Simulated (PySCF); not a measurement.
BrCs, triplet, at the geometry of the source list (a higher spin typed on purpose: for a closed-shell molecule this is an excited state) (core potentials on Cs), with bond 2-1 at 1.3 times its length.

The PySCF input:
```python
from pyscf import gto, scf

mol = gto.Mole()
mol.atom = '''
    Cs   -1.02520000   -0.71830000   -0.87230000
    Br    1.64032000    1.14928000    1.39568000
'''
mol.basis = 'def2-tzvp'
mol.ecp = {'Cs': 'def2-tzvp'}
mol.spin = 2
mol.verbose = 4
mol.build()

mf = scf.UHF(mol)
mf.kernel()
```

Question: What does this run give for the total energy, HOMO energy, dipole moment, nuclear repulsion energy?

Answer: 
The total energy comes out as -2592.250362 Ha and the HOMO energy is -3.34 eV. The dipole moment is 2.55 D. The nuclear repulsion energy is 42.0200 Eh.

These values belong to the state on which the SCF converged, which isn't shown to be the lowest.
